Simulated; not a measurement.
Starting geometry of a relaxation: [tetrachloroaluminate]− (intended: SMILES [Cl][Al-]([Cl])([Cl])[Cl]), all coordinates scaled by 1.25.

```xyz
5

Cl    -2.0552    -0.5374    -1.5829
Al    -0.0040    -0.0044    -0.0059
Cl    -0.0681     2.5434     0.6985
Cl     2.2614    -0.4978    -1.2780
Cl    -0.1340    -1.5039     2.1683
```
Charge -1, spin multiplicity 1.

Problem. Describe the outcome of relaxing it with PBE0/def2-TZVPD, restricted.

Solution. After 5 energy evaluations the energy has fallen by 3.77 eV and the intended bonds are there. The end point (Td): minimum.

Final geometry:
```xyz
5

Cl    -1.6724    -0.4399    -1.2900
Al     0.0000     0.0000     0.0000
Cl    -0.0578     2.0803     0.5683
Cl     1.8421    -0.4088    -1.0460
Cl    -0.1118    -1.2317     1.7677
```

Bonds are judged by distance (1.2 times the sum of covalent radii, 1.32 for bridging hydrogen, 1.5 where pieces are held stiffly; atoms across a flat four-ring of two O, N, S or halogen bridges, and doubly bridged s-block atoms, are not joined).
